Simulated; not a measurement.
Rn2+, 84 electrons, occupied as [Xe] 4f14 5d10 6p4 5f2 (not the ground configuration). All-electron calculation, Dirac Kohn-Sham, BLYP, spin-unpolarised, spherical densities, finite nucleus; open shells fill j = l - 1/2 first; Fermi nuclear charge, rms radius 5.6915 fm. Program: a radial shooting solver on a logarithmic mesh with Libxc functionals.

Normalised radial functions P(r) = r R(r) (large component), r in bohr:

r           5p3/2    5d3/2    6p3/2
0.003235   0.0184   0.0006   0.0069
0.005145   0.0407   0.0018   0.0154
0.008248   0.0867   0.0056   0.0327
0.01312    0.1674   0.0168   0.0632
0.02103    0.2807   0.0492   0.1060
0.03345    0.3520   0.1276   0.1327
0.0532     0.2088   0.2725   0.0782
0.08528   -0.2456   0.4088  -0.0936
0.1356    -0.4692   0.2453  -0.1752
0.2157     0.2325  -0.3427   0.0939
0.3458     0.6558  -0.5349   0.2322
0.55      -0.5599   0.3713  -0.2489
0.8818    -1.2449   1.1174  -0.2781
1.402     -0.5240   0.7293   0.4910
2.23      -0.0595   0.1761   0.7610
3.576     -0.0011   0.0118   0.3214
5.687     0.0000   0.0001   0.0385
9.118     0.0000   0.0000   0.0007

5p3/2: eigenvalue -143.54 eV, 3 radial nodes at r = 0.0678, 0.193, 0.462 bohr, <r> = 0.894 bohr, 90 % of the charge inside 1.28 bohr. 5d3/2: eigenvalue -73.015 eV, 2 radial nodes at r = 0.168, 0.473 bohr, <r> = 1.05 bohr, 90 % of the charge inside 1.55 bohr. 6p3/2: eigenvalue -26.508 eV, 4 radial nodes at r = 0.0677, 0.191, 0.447, 1.06 bohr, <r> = 2.25 bohr, 90 % of the charge inside 3.25 bohr.

The calculation behind this needed 0.26 s of wall time on one thread (processor not recorded).
